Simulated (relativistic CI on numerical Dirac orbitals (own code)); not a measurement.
# Forbidden lines of At58+

Computed by Dirac-Coulomb-Breit CI, orbitals from a KLI potential per configuration, model QED (radiative potential, 1s self-energy scaled to tabulated hydrogen-like ionisation energies), unscaled Slater integrals (own radial code, finite nucleus).

CI space (outside the closed core [Ne]): 3s²3p⁶3d⁹, 3s²3p⁵3d¹⁰, 3s3p⁶3d¹⁰, 3s²3p⁶3d⁸4s, 3s²3p⁶3d⁸4p, 3s²3p⁴3d¹⁰4s, 3s²3p⁶3d⁸4d, 3s²3p⁴3d¹⁰4p, 3s²3p⁵3d⁹4s, 3s²3p⁶3d⁸4f, 3s²3p⁴3d¹⁰4d, 3s²3p⁵3d⁹4p, 3s3p⁵3d¹⁰4s, 3s²3p⁶3d⁷4s², 3s3p⁵3d¹⁰4p, 3s²3p⁵3d⁹4d. Levels of other configurations are missing.

```tsv
λ vac (Å)	Lower	Upper	Type	A (s⁻¹)	E lower (eV)	E upper (eV)
4.0972	3s²3p⁶3d⁹ ²D5/2 [1]	3s²3p⁵3d⁹4p ²P1/2 [144]	E2	9.61e+10	0.00	3026.04
4.1204	3s²3p⁶3d⁹ ²D3/2 [2]	3s²3p⁵3d⁹4p ²G7/2 [185]	E2	9.51e+10	130.24	3139.30
4.1284	3s²3p⁶3d⁹ ²D5/2 [1]	3s²3p⁶3d⁸4d ²F5/2 [127]	E2	2.37e+10	0.00	3003.24
4.1405	3s²3p⁶3d⁹ ²D5/2 [1]	3s²3p⁵3d⁹4p ²P3/2 [121]	E2	6.51e+10	0.00	2994.40
4.1444	3s²3p⁶3d⁹ ²D3/2 [2]	3s²3p⁶3d⁸4d ²F7/2 [178]	E2	1.17e+10	130.24	3121.86
4.1522	3s²3p⁶3d⁹ ²D5/2 [1]	3s²3p⁶3d⁸4d ⁴G9/2 [115]	E2	3.87e+10	0.00	2986.02
4.1581	3s²3p⁶3d⁹ ²D5/2 [1]	3s²3p⁵3d⁹4p ²G9/2 [111]	E2	4.42e+10	0.00	2981.74
4.1707	3s²3p⁶3d⁹ ²D3/2 [2]	3s²3p⁶3d⁸4d ²D3/2 [175]	E2	1.09e+11	130.24	3102.96
4.1873	3s²3p⁶3d⁹ ²D5/2 [1]	3s²3p⁶3d⁸4d ²H9/2 [109]	E2	5.03e+10	0.00	2960.98
4.1903	3s²3p⁶3d⁹ ²D5/2 [1]	3s²3p⁶3d⁸4d ²F7/2 [107]	E2	5.63e+10	0.00	2958.87
4.2947	3s²3p⁶3d⁹ ²D5/2 [1]	3s²3p⁶3d⁸4d ²D5/2 [85]	E2	2.27e+10	0.00	2886.91
4.3119	3s²3p⁶3d⁹ ²D3/2 [2]	3s²3p⁶3d⁸4d ²F7/2 [131]	E2	4.02e+10	130.24	3005.61
4.3127	3s²3p⁶3d⁹ ²D3/2 [2]	3s²3p⁶3d⁸4d ²P3/2 [129]	E2	3.78e+10	130.24	3005.11
4.3153	3s²3p⁶3d⁹ ²D5/2 [1]	3s²3p⁶3d⁸4d ²P3/2 [84]	E2	8.82e+10	0.00	2873.14
4.3155	3s²3p⁶3d⁹ ²D3/2 [2]	3s²3p⁶3d⁸4d ²F5/2 [127]	E2	6.36e+10	130.24	3003.24
4.3199	3s²3p⁶3d⁹ ²D3/2 [2]	3s²3p⁶3d⁸4d ²P1/2 [126]	E2	6.40e+10	130.24	3000.31
4.3250	3s²3p⁶3d⁹ ²D5/2 [1]	3s²3p⁶3d⁸4d ²F7/2 [79]	E2	3.78e+10	0.00	2866.71
4.3289	3s²3p⁶3d⁹ ²D3/2 [2]	3s²3p⁶3d⁸4d ⁴D7/2 [120]	E2	1.84e+10	130.24	2994.37
4.3306	3s²3p⁶3d⁹ ²D5/2 [1]	3s²3p⁶3d⁸4d ²D5/2 [78]	E2	4.31e+10	0.00	2863.01
4.3351	3s²3p⁶3d⁹ ²D5/2 [1]	3s²3p⁶3d⁸4d ⁴F9/2 [76]	E2	6.30e+10	0.00	2860.00
4.3405	3s²3p⁶3d⁹ ²D3/2 [2]	3s²3p⁶3d⁸4d ⁴P3/2 [117]	E2	2.96e+10	130.24	2986.72
4.3413	3s²3p⁶3d⁹ ²D3/2 [2]	3s²3p⁶3d⁸4d ⁴F7/2 [116]	E2	1.75e+10	130.24	2986.13
4.3437	3s²3p⁶3d⁹ ²D5/2 [1]	3s²3p⁶3d⁸4d ²P3/2 [72]	E2	3.75e+10	0.00	2854.34
5.0959	3s²3p⁶3d⁹ ²D5/2 [1]	3s²3p⁶3d⁸4s ²G9/2 [19]	E2	1.58e+10	0.00	2433.02
5.1161	3s²3p⁶3d⁹ ²D3/2 [2]	3s²3p⁶3d⁸4s ²F5/2 [29]	E2	2.50e+10	130.24	2553.66
5.1328	3s²3p⁶3d⁹ ²D5/2 [1]	3s²3p⁶3d⁸4s ⁴F7/2 [13]	E2	1.24e+10	0.00	2415.53
5.3820	3s²3p⁶3d⁹ ²D3/2 [2]	3s²3p⁶3d⁸4s ²G7/2 [21]	E2	2.03e+10	130.24	2433.94
5.3907	3s²3p⁶3d⁹ ²D5/2 [1]	3s²3p⁶3d⁸4s ²D3/2 [9]	E2	2.67e+10	0.00	2299.98
5.4145	3s²3p⁶3d⁹ ²D5/2 [1]	3s²3p⁶3d⁸4s ²F7/2 [7]	E2	3.44e+10	0.00	2289.87
5.4229	3s²3p⁶3d⁹ ²D3/2 [2]	3s²3p⁶3d⁸4s ⁴F5/2 [14]	E2	1.52e+10	130.24	2416.56
```

Terms are leading LS components. Brackets give the number of a level in order of energy, since labels repeat. The list gives strong lines, with weight on those to low levels, among the lowest 200 of 499 levels, so that lines to higher ones, which can be the strongest, are missing. Levels whose partners in the same complex of configurations lie outside the list can be far off, and so can their lines. Rates are taken at the computed energies, electric ones in the length gauge.

At this charge energies of transitions that change n are usually good to better than 1 %, and those within a shell (Δn = 0) to a few per cent.

LS names give the leading component of a level, which can be under half, so a name can repeat, a term be missing and a line seem to break the LS rules.

Cost: the run behind this took 0.77 s of wall time on one thread (processor not recorded).
